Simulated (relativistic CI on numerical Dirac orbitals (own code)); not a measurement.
Method of calculation: Dirac-Coulomb-Breit CI, orbitals from a KLI potential per configuration, model QED (radiative potential, 1s self-energy scaled to tabulated hydrogen-like ionisation energies), unscaled Slater integrals (own radial code, finite nucleus).

The strongest absorption lines from the ground level of an ion, among the configurations computed and to levels below about 790 eV (vacuum wavelength in nm, gf): 3.0858 (0.0017), 4.1027 (3.3), 4.9418 (1.2).

(1) Which ion is it?
A. Lr XL
B. Bk XXXIV
C. Fm XXXVII
D. Mt XLVI

## Answers

(1) A. Lr XL has 64 electrons and the ground level 4f14 5s2 5p2 3P_0; the strongest line goes to 4f14 5s2 5p 5d 3D°_1. The pattern of lines fixes the number of electrons, and along that sequence the line energies rise steadily with the charge (about as its square where n changes within one kind of shell, about linearly where n is kept but much faster in heavy ions where fine structure, which grows about as Z⁴, sets the gap, and irregularly where shells cross), which fixes Z. Configurations outside the model, such as inner-shell arrays, can give stronger lines. At this charge energies of transitions that change n are usually good to better than 1 %, and those within a shell (Δn = 0) to a few per cent.

LS names give the leading component of a level, which can be under half, so a name can repeat, a term be missing and a line seem to break the LS rules.

Run time: the calculation behind this took 0.98 s (wall time) on one thread (processor not recorded).
